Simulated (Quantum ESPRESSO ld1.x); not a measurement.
Ionisation ladder of osmium, from Os LXXII to Os LXXVI. Each ion is in the ground configuration listed by NIST, and IE = E(next ion) - E(this ion), with E = 0 for the bare nucleus. All-electron calculation, scalar-relativistic Kohn-Sham, LDA (Slater exchange, Perdew-Wang correlation), spin-polarised, spherical densities, point nucleus; open shells are filled with parallel spins first. Program: ld1.x of Quantum ESPRESSO 7.5.

| species | configuration | E (hartree) | IE, Delta-SCF (eV) | <r> HOMO (bohr) | IE, NIST (eV) | kind | error (eV) |
|---|---|---|---|---|---|---|---|
| Os LXXII | [He] 2s2 2p1 | -8463.961 | 18836.6 | 0.0640 | 20030 | theory | -1193.4 |
| Os LXXIII | [He] 2s2 | -7771.729 | 20611 | 0.0719 | 20570 | theory | +41.2 |
| Os LXXIV | [He] 2s1 | -7014.281 | 20956 | 0.0716 | 20920.6 | theory | +35.1 |
| Os LXXV | [He] | -6244.175 | 84223 | 0.0177 | 83976.2 | theory | +247.1 |
| Os LXXVI | 1s1 | -3149.026 | 85689 | 0.0175 | 85614.4 | theory | +74.9 |

Reference values: NIST Atomic Spectra Database (exp. = measured, semi-emp. = semi-empirical, theory = theoretical value adopted there). The ionisation energy per charge of the ion left behind rises most, in proportion, at Os LXXV ([He]), from 283.18 to 1123.0 eV. Open shells are spherical and high-spin; term and fine-structure splittings are not resolved. Spin-orbit splitting is averaged out at the scalar-relativistic level. Nuclear size, the Breit interaction and QED, all absent here, shift the 1s and 2s values of heavy ions.

Run times: 5 timed runs behind this needed 0.56 to 0.6 s of wall time each (median 0.59 s), on one thread (processor not recorded).
